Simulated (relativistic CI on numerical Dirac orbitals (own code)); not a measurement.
Th³⁺: resonant inelastic scattering at the M4,5 edge

Computed with this model: Dirac-Coulomb-Breit CI, orbitals from a KLI potential per configuration, QED by a radiative potential, valence Slater integrals scaled by 0.9, Kramers-Heisenberg scattering through one core-hole configuration in a parametric crystal field; configurations [Rn] 5f → [Ar] 3d9 4s2 4p6 4d10 4f14 5s2 5p6 5d10 5f2 6s2 6p6; 300 K; core-hole width 1.8 eV; summed over polarisations. Incident energies are the highest absorption maxima for each field (at most a few, so the weaker spin-orbit partner edge can be absent), on the computed scale of the free ion. Intensities are in per cent of the strongest line above 0.02 eV; levels within 1 cm⁻¹ are merged; final levels count from the ground level, the first row holds all elastic scattering, lines under 0.4 are left out and each table stops after 24 rows. The scale of the Slater integrals is a model choice and moves the terms in proportion.

Field parameters in Wybourne normalisation; cubic f-shell fields have B⁴₄ = √(5/14) B⁴₀ and B⁶₄ = −√(7/2) B⁶₀. The field is a parameter set, without covalency.

S is read from ⟨S²⟩ = S(S + 1).

Oh, B40 = 5650, B60 = 1990 cm⁻¹:

```
Final level (eV)  Degeneracy  Irrep     S  3334 eV  3490.8 eV
           0.000           2     Γ7  0.50    774.5      238.2
           0.143           4     Γ8  0.50    100.0       52.1
           0.481           2     Γ7  0.50      0.9        1.3
           0.639           4     Γ8  0.50     20.5        6.0
           0.794           2     Γ6  0.50      2.6        0.3
```

D3h, B20 = 850, B40 = -570, B60 = -1580, B66 = -110 cm⁻¹:

```
Final level (eV)  Degeneracy     S  3334 eV  3490.8 eV
           0.000           2  0.50   1883.6      594.2
           0.048           2  0.50     55.3       22.2
           0.049           2  0.50    100.0       52.1
           0.470           2  0.50      8.3        4.8
           0.505           2  0.50      7.2        2.7
           0.519           2  0.50      4.9        1.5
           0.549           2  0.50      4.1        1.1
```

For the first field the strongest loss at the lowest incident energy is the level at 0.14 eV (S = 0.50, against 0.50 in the thermal ground state).
